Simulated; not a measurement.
Reactions of C₄H₆, SMILES `C#CCC`.

Isolated molecules relaxed with PBE0-D4/def2-TZVP; ΔE leaves out vibrations. CCSD(T)/CBS is the MP2 limit (def2-TZVPP, def2-QZVPP) plus CCSD(T) − MP2 in def2-TZVPP, frozen cores. This one scheme is used for every species. DFT in def2-TZVPP. B3LYP here is the variant with VWN-RPA as its local correlation; programs differ in this. def2 core potentials past Kr. For Sn outer-core shells are correlated without core-valence functions, which leaves a few kJ/mol of doubt a bond. Each species was taken in one conformer, which may not be the lowest.

```
                                        reaction  B3LYP-D4 (eV)  CCSD(T)/CBS(def2) (eV)
               `C#CCC` + `NCF` → `CCNCF` + `C#C`           0.52                    0.48
`C#CCC` + `[NH2][SnH3]` → `C#C[NH][SnH3]` + `CC`           0.13                    0.26
     `C#CCC` + `N=C(O)Cl` → `COC(=N)Cl` + `C#CC`           0.57                    0.62
               `C#CCC` + `OCS` → `C#CSCO` + `CC`          -0.06                    0.02
             `C#CCC` + `O=CO` → `C#CCOC=O` + CH₄           0.40                    0.46
             `C#CCC` + `CCSC` → `CCCCSC` + `C#C`           0.28                    0.20
   `C#CCC` + `C=CC(=O)O` → `C=CC(=O)OC` + `C#CC`           0.34                    0.41
```

Largest T1 diagnostic: 0.016, for `O=CO`.

Wall times of runs on species here (4 to 18 atoms): PBE0-D4/def2-TZVPP single point (19 runs), 0.25 to 6.5 s each on 2 to 4 threads, plus one NVIDIA H100 GPU for one of the runs; CCSD(T)/def2-QZVPP single point (4 runs), 4.8 s to 8 min each on 2 threads. They ran on various AMD EPYC, Arm Neoverse and Intel Xeon processors (where recorded). Some hosts and some GPUs were shared, so the times are rough. The program was a development build.
